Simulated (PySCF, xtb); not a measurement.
Ga(F)2(Cl)(NH3) (ClF₂GaH₃N), SMILES N.[F][Ga]([F])[Cl] (of its parts, which are bonded in the computed structure), neutral, multiplicity 1.

GFN2-xTB (xtb 6.7.1) at its own geometry gives an orbital gap of 5.38 eV and a dipole moment of 6.32 D.

Geometry: PBE0-D3(BJ)/def2-SVP. The structure was generated by enumeration; whether it is a known compound was not checked.

Q: What does B3LYP/def2-TZVP (PySCF) give? (The exact figures need the calculation; the answer reports its results.)

A: gap 7.53 eV (levels -8.63 and -1.10 eV), dipole 6.33 D.
